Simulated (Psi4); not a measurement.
The Psi4 input:
```
memory 2 GB

molecule {
0 1
O    -0.18985248   -1.72998463    1.09035362
Si   -0.44853231   -0.50793548    0.07732491
O    -1.83158935   -0.55917494   -0.74186632
Br   -0.35264536    1.25434536    1.37818731
Br    1.07079538   -0.44108426   -1.50199308
H     0.01093154   -2.62350047    0.83048565
H    -2.69519542   -0.41626464   -0.36773087
}

set {
  basis def2-svpd
}

energy('scf')
print_variables()
```

Q: Estimate the nuclear repulsion energy that Psi4 with HF/def2-SVPD returns for this input.

A: 732.2425 Eh

Q: Estimate the dipole moment that HF/def2-SVPD returns for this input.

A: 2.41 D

Q: Estimate the total energy that HF/def2-SVPD returns for this input.

A: -5584.0349 Eh

Q: Predict the number of basis functions from HF/def2-SVPD.

A: 168

Q: Roughly what does it cost on one core?

A: very roughly 11 core-seconds.
